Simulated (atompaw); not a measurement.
**Pseudopotential generation for Np (Z = 93): PAW (atompaw), PBE, scalar-relativistic.**

atompaw 4.2.0.5 input, output lines left out:

```
Np 93
GGA-PBE scalarrelativistic loggrid 2001 logderivrange -6 5 276
7 7 6 5 0 0
7 0 1
7 1 0
6 2 1
5 3 4
0 0 0
c
c
c
c
c
v
v
c
c
c
c
v
v
c
c
c
v
c
v
3
3.00 2.45 2.30 1.50
n
n
y
-0.15
n
y
1.75
n
custom polynom2 7 10 vanderbiltortho sinc
bessel
1.60
3.00
2.75
3.00
3.00
3.00
2.00
3.00
```

* Cutoffs needed: 35 Ry and 120 Ry (the cutoffs (Ry, on a coarse ladder) from which the occupation-weighted sum of valence levels, in a spherical-Bessel basis at the reference potential, stays within 10 and 1 mRy of its value at 400 Ry)
* Ghost test: no extra level below or beside the all-electron valence levels (s, p, d, f tested) (spherical-Bessel basis up to 400 Ry, 20 bohr box)
* Lowest eigenvalue of the overlap operator: 0.39 (s channel)
* Overlap eigenvalues printed by atompaw (projector basis): 0.288, 0.353, 1.78, 2.34, 150, 3.31e+03, 4.72e+03, 2.74e+06
* Share of each valence orbital outside the PAW sphere: 6s 0 %, 7s 71 %, 6p 4 %, 7p 92 %, 6d 40 %, 5f 3 %

Time and hardware: the atompaw run behind this took 7 s on one thread (processor not recorded).
